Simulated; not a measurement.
Problem. Species: neutral seaborgium. Configuration: [Rn] 5f14 6d4 6f2 (not the ground configuration). All-electron calculation, scalar-relativistic Kohn-Sham, PBE, spin-unpolarised, spherical densities, finite nucleus; Fermi nuclear charge, rms radius 5.97 fm (estimated from 0.836 A^(1/3) + 0.57 fm). Program: a radial shooting solver on a logarithmic mesh with Libxc functionals. Some entries of the table are withheld. Estimate them.

orbital,occ.,eigenvalue (hartree),<1/r> (bohr^-1)
1s,2,-6089.769,163.2
2s,2,-1207.401,38.56
2p,6,-941.2497,29.09
3s,2,-318.5645,13.93
3p,6,-246.8939,11.35
3d,10,-198.0834,10.31
4s,2,(1),6.108
4p,6,-64.89224,5.115
4d,10,-46.29018,4.597
4f,14,-28.22961,4.250
5s,2,-21.64960,2.864
5p,6,-14.05235,2.389
5d,10,-7.48227,(2)
6s,2,-3.70527,(3)
6p,6,-1.85953,0.9507
5f,14,-1.47094,1.521
6d,4,-0.47636,0.6042
6f,2,-0.02220,0.1128

Solution. 
(1) 4s eigenvalue (hartree): -88.14841
(2) 5d <1/r> (bohr^-1): 2.023
(3) 6s <1/r> (bohr^-1): 1.244

Time and hardware: the run behind this took 0.32 s (wall time) on one thread (processor not recorded).
